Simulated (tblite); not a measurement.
Parent: `[SiH3:1][CH:2]1[CH:3]=[CH:4]1`, C3H6Si.

The geometries are computed with GFN2-xTB (gas phase). One conformer each, not checked by frequencies here.

```csv
coordinate of the parent,value
Si1–C2,1.886 Å
C2–C3,1.514 Å
C3=C4,1.293 Å
C2–C4,1.514 Å
Si1–C2–C3,121.9°
Si1–C2–C4,122.0°
C3–C2–C4,50.6°
C2–C3–C4,64.7°
C2–C4–C3,64.7°
```

**Question.** How does the shared frame change in `[SiH3:1][SiH2:2][CH:3]1[CH:4]=[CH:5]1` with Si1–Si2–C3–C4 -28°, C3H8Si2? Atoms pair as Si1 = Si2, C2 = C3, C3 = C4, C4 = C5 (parent first).

**Answer.** 
| parent | relative | value in the relative | change |
| --- | --- | --- | --- |
| Si1–C2 | Si2–C3 | 1.891 Å | +0.005 |
| C2–C3 | C3–C4 | 1.513 Å | -0.001 |
| C3=C4 | C4=C5 | 1.293 Å | 0.000 |
| C2–C4 | C3–C5 | 1.513 Å | -0.001 |
| Si1–C2–C3 | Si2–C3–C4 | 121.5° | -0.4 |
| Si1–C2–C4 | Si2–C3–C5 | 121.5° | -0.5 |
| C3–C2–C4 | C4–C3–C5 | 50.6° | 0.0 |
| C2–C3–C4 | C3–C4–C5 | 64.7° | 0.0 |
| C2–C4–C3 | C3–C5–C4 | 64.7° | 0.0 |

Of the parent's bonds, Si1–C2 changes most (+0.005 Å). Bonds of the relative outside the shared frame: Si1–Si2 2.306 Å.

**Question.** How does the shared frame change in `[CH3:1][CH2:2][C:3]1=[CH:4][C@H:5]1[SiH3:6]` with C1–C2–C3–C4 1°, C5H10Si? Atoms pair as Si1 = Si6, C2 = C5, C3 = C3, C4 = C4 (parent first).

**Answer.** 
```csv
parent,relative,value in the relative,change
Si1–C2,Si6–C5,1.883 Å,-0.003
C2–C3,C5–C3,1.516 Å,+0.002
C3=C4,C3=C4,1.295 Å,+0.002
C2–C4,C5–C4,1.518 Å,+0.004
Si1–C2–C3,Si6–C5–C3,121.5°,-0.4
Si1–C2–C4,Si6–C5–C4,122.2°,+0.2
C3–C2–C4,C3–C5–C4,50.5°,-0.1
C2–C3–C4,C5–C3–C4,64.8°,+0.1
C2–C4–C3,C5–C4–C3,64.6°,-0.1
```

Of the parent's bonds, Si1–C2 and C2–C4 change most and about equally (-0.003 to +0.004 Å). Bonds of the relative outside the shared frame: C1–C2 1.526, C2–C3 1.466 Å. Point group Cs → C1.

**Question.** How does the shared frame change in `[O:1]=[CH:2][O:3][C:4]1=[CH:5][C@H:6]1[SiH3:7]` with O1–C2–O3–C4 0°, C2–O3–C4–C5 -1°, C4H6O2Si? Atoms pair as Si1 = Si7, C2 = C6, C3 = C4, C4 = C5 (parent first).

**Answer.** 
```json
{"parent": "Si1–C2", "relative": "Si7–C6", "value in the relative": "1.891 Å", "change": "+0.005"}
{"parent": "C2–C3", "relative": "C6–C4", "value in the relative": "1.497 Å", "change": "-0.017"}
{"parent": "C3=C4", "relative": "C4=C5", "value in the relative": "1.296 Å", "change": "+0.003"}
{"parent": "C2–C4", "relative": "C6–C5", "value in the relative": "1.532 Å", "change": "+0.018"}
{"parent": "Si1–C2–C3", "relative": "Si7–C6–C4", "value in the relative": "121.5°", "change": "-0.4"}
{"parent": "Si1–C2–C4", "relative": "Si7–C6–C5", "value in the relative": "121.9°", "change": "-0.1"}
{"parent": "C3–C2–C4", "relative": "C4–C6–C5", "value in the relative": "50.6°", "change": "0.0"}
{"parent": "C2–C3–C4", "relative": "C6–C4–C5", "value in the relative": "66.1°", "change": "+1.4"}
{"parent": "C2–C4–C3", "relative": "C6–C5–C4", "value in the relative": "63.3°", "change": "-1.4"}
```

Of the parent's bonds, C2–C3 and C2–C4 change most and about equally (-0.017 to +0.018 Å). Bonds of the relative outside the shared frame: O1=C2 1.192, C2–O3 1.339, O3–C4 1.346 Å. Point group Cs → C1.

**Question.** How does the shared frame change in `[SiH3:1][NH:2][CH:3]1[CH:4]=[CH:5]1` with Si1–N2–C3–C4 -117°, C3H7NSi? Atoms pair as C2 = C3, C3 = C4, C4 = C5 (parent first).

**Answer.** 
```csv
parent,relative,value in the relative,change
C2–C3,C3–C4,1.498 Å,-0.016
C3=C4,C4=C5,1.306 Å,+0.013
C2–C4,C3–C5,1.490 Å,-0.024
C3–C2–C4,C4–C3–C5,51.9°,+1.3
C2–C3–C4,C3–C4–C5,63.8°,-0.9
C2–C4–C3,C3–C5–C4,64.4°,-0.3
```

Of the parent's bonds, C2–C4 changes most (-0.024 Å). Bonds of the relative outside the shared frame: Si1–N2 1.718, N2–C3 1.431 Å. Point group Cs → C1.

Cost: 5 timed runs behind this (GFN2-xTB geometry optimisation; inputs of 10 to 16 atoms) took 0.14 to 1.1 s of wall time each (median 0.26 s), on one thread of Arm Neoverse N1 or Arm Neoverse V2. The hosts were shared, so the times are rough.
